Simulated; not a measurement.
The numbers below are computed, except where a source is named.
Question: Coulomb parameter of the 3d shell of the manganese ion Mn2+ in the model configuration [Ar] 3d4 4s1, as a second difference U = [E(n + 1) + E(n - 1) - 2 E(n)] / (1)^2 with all orbitals relaxed. "Bare": the charge of the atom changes with n. "Screened": the 4s shell takes up the change at fixed total charge, which measures U(3d,3d) + U(4s,4s) - 2 U(3d,4s). Level of theory: scalar-relativistic Kohn-Sham, PBE, spin-unpolarised, spherical densities, point nucleus (a radial shooting solver on a logarithmic mesh with Libxc functionals). Estimate both.

Answer: U(bare) = 16.786 eV, U(screened by 4s) = 4.135 eV, against the Slater integral F0(3d,3d) = 23.519 eV with frozen orbitals.

Time and hardware: 5 timed runs behind this took 0.08 to 0.09 s of wall time each (median 0.09 s), on one thread (processor not recorded).
